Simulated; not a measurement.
HF4OW, charge +1, quintet, at a GFN2-xTB geometry of the parent state (such geometries of metal compounds can be far from the true shape) (the multiplicity is a formal guess) (core potentials on W); CAM-B3LYP/def2-SV(P).

The input:
Input:
```yaml
crystal:
  periodic: [false, false, false]
  atoms:
    - {symbol: W, position_ang: [0.00517043, 0.01064127, 0.00015456]}
    - {symbol: F, position_ang: [1.57163266, -0.84182049, -0.33845170]}
    - {symbol: F, position_ang: [-0.58071913, 0.17421454, 1.71045465]}
    - {symbol: F, position_ang: [-1.08889765, 0.46594466, -1.37493200]}
    - {symbol: F, position_ang: [-0.77847316, -1.60217707, -0.02327098]}
    - {symbol: O, position_ang: [0.78657628, 1.61885412, 0.02351321]}
    - {symbol: H, position_ang: [1.21289358, 2.49625856, 0.03625716]}
basis:
  gaussian:
    orbitals: def2-SV_P_.json
hamiltonian:
  xc: cam_b3lyp
total_charge: 1
magnetization: {spin_polarized: false, initial_magnetization: 4}
```
The basis file holds def2-SV(P) in the JSON format of the Basis Set Exchange.

What the program printed (banner, timings and long lists left out):

```
Functional definition: CAM-B3LYP
1001 factors; integrals over basis functions are off by at most 4.6e-4 eV
270 factors; integrals over basis functions are off by at most 3.4e-5 eV
mean field evaluation 1: about -14710.3433 eV, gradient 8.6e1 eV
mean field evaluation 2: about -14710.4912 eV, gradient 8.5e1 eV
mean field evaluation 4: about -14717.8367 eV, gradient 6.0e1 eV
mean field evaluation 8: about -14724.4436 eV, gradient 1.6e1 eV
mean field evaluation 16: about -14725.8261 eV, gradient 3.5e0 eV
mean field evaluation 32: about -14612.0271 eV, gradient 6.8e2 eV
mean field evaluation 64: about -14726.1062 eV, gradient 1.0e-1 eV
mean field evaluation 96: about -14726.0019 eV, gradient 3.3e0 eV
mean field evaluation 128: about -14711.5092 eV, gradient 1.9e1 eV
mean field evaluation 160: about -14726.0979 eV, gradient 1.4e0 eV
mean field -14726.10701756 eV, -541.1744511816 hartree, gradient 2.2e-6 eV, S^2 6.000000; 10 other end points of the search recorded, 0 dependent functions left out
reference -14726.10716617 eV, -541.1744566429 hartree; 31, 27 occupied and 66, 70 virtual orbitals, 1001 factors
Total energy: -14726.10716617 eV, -541.1744566429 hartree
```
